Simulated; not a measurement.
`S[SiH]1C[SiH2]C1` and `C[SiH]1C[SiH2]C1` differ in one atom or group.

PBE0-D4/def2-TZVP geometries, multiplicity 1. Each molecule was computed in one conformer, which needn't be the lowest.

```tsv
property	`S[SiH]1C[SiH2]C1`
HOMO–LUMO gap (B3LYP/def2-TZVPP) / eV	6.77
size of the dipole moment (B3LYP/def2-TZVPP) / D	0.83
HOMO–LUMO gap (ωB97M-V/def2-TZVPP) / eV	10.99
HOMO energy (ωB97M-V/def2-TZVPP) / eV	-9.40
LUMO energy (B3LYP/def2-TZVPP) / eV	-0.24
HOMO energy (PBE/def2-TZVPP) / eV	-6.06
```

(1) What does the change do to each property? (Estimate.)

Answers

(1) Computed: 
```
                                        property  `C[SiH]1C[SiH2]C1`  shift
           HOMO–LUMO gap (B3LYP/def2-TZVPP) / eV                7.46   0.69
size of the dipole moment (B3LYP/def2-TZVPP) / D                1.10   0.27
         HOMO–LUMO gap (ωB97M-V/def2-TZVPP) / eV               11.55   0.56
           HOMO energy (ωB97M-V/def2-TZVPP) / eV               -9.64  -0.24
             LUMO energy (B3LYP/def2-TZVPP) / eV                0.17   0.41
               HOMO energy (PBE/def2-TZVPP) / eV               -6.31  -0.25
```

With PBE0 the HOMO falls by 0.25 eV and the LUMO rises by 0.43 eV, so the gap widens by about 0.68 eV. PBE moves the HOMO by -0.25 eV and ωB97M-V by -0.24 eV. Dipoles are sizes alone; their direction can turn.

B3LYP here is the variant with VWN-RPA as its local correlation; programs differ in this.

Positive LUMOs are unbound, so they and the gaps depend on the basis.

Wall-clock times of runs on species here (13 to 15 atoms): PBE0-D4/def2-TZVPP single point (2 runs), 3.7 to 3.8 s each; wB97M-V/def2-TZVPP single point (2 runs), 13 to 14 s each; PBE0-D4/def2-TZVP relaxation (2 runs), 35 to 37 s each. They ran on 4 threads of AMD EPYC 7B13 or Arm Neoverse V2. The hosts were shared, so the times are rough. The program was a development build.
